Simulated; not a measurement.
Isolated molecules relaxed with PBE0-D4/def2-TZVP; ΔE leaves out vibrations. CCSD(T)/CBS adds triple-zeta CCSD(T) − MP2 to the extrapolated MP2 energy (def2 sets, frozen cores). This one scheme is used for every species. DFT in def2-TZVPP. Each species was taken in one conformer, which may not be the lowest.

`CCC(C)O` + `F[SiH]` → `CC[Si]F` + ethanol  (formal exchange of groups at a C–C bond)

Is it downhill or uphill in electronic energy at CCSD(T)/CBS, and by how much? (Estimate.)

The program gave: Downhill: ΔE = -6.6 kcal/mol.

What do these levels give: r2SCAN-D4, r2SCANh-D4, ωB97M-V, revPBE, r2SCAN, r2SCAN0, HF/def2-SVP, CCSD/def2-SVP, MP2/def2-TZVPP, MP2/def2-QZVPP, SCS-MP2/def2-QZVPP, MP2/CBS(def2)? (An estimate is asked.)

Computed: r2SCAN-D4 -8.5, r2SCANh-D4 -8.3, ωB97M-V -7.3, revPBE -10.2, r2SCAN -8.7, r2SCAN0 -8.3, HF/def2-SVP -6.0, CCSD/def2-SVP -4.1, MP2/def2-TZVPP -6.5, MP2/def2-QZVPP -6.9, SCS-MP2/def2-QZVPP -6.5, MP2/CBS(def2) -7.1 kcal/mol.

What do rigid-rotor, harmonic-oscillator terms from PBE0-D4/def2-TZVP frequencies (298.15 K, 1 bar) make of the CCSD(T)/CBS value? (Estimate.)

The program gave: ΔZPE = +1.1 kcal/mol, ΔH = -5.3 kcal/mol, ΔS = 25 J/(mol·K), ΔG = -7.1 kcal/mol. Modes under 50 cm⁻¹ make the entropy rough.

Largest T1 diagnostic among the species: 0.015.

From BLYP to BHLYP (50 % exact exchange), in def2-TZVPP and without D4, ΔE moves by +1.8 kcal/mol. Leaving LDA and LC-ωPBE aside and taking each functional with its dispersion term where it has one, the values, not all of them listed here, spread over 2.1 kcal/mol, from PBE-D4 to B97M-V. LDA lies +2.1 kcal/mol from PBE without D4. At CCSD(T), def2-SVP lies +2.7 kcal/mol from the extrapolated value and def2-TZVPP +0.7 kcal/mol.

Wall-clock times of runs on species here (3 to 15 atoms): PBE-D4/def2-TZVPP single point (4 runs), 0.45 to 2.1 s each; PBE0-D4/def2-TZVPP single point (4 runs), 0.4 to 2.2 s each; r2SCAN-D4/def2-TZVPP single point (4 runs), 1 to 3.2 s each; B97M-V/def2-TZVPP single point (4 runs), 1.2 to 5.5 s each; MP2/def2-QZVPP single point (3 runs), 15 to 21 s each; PBE0-D4/def2-TZVP vibrational analysis (4 runs), 3.7 s to 2.1 min each. They ran on 2 to 4 threads of Intel Xeon 6975P-C (where recorded). Some hosts were shared with other jobs. The program was a development build.
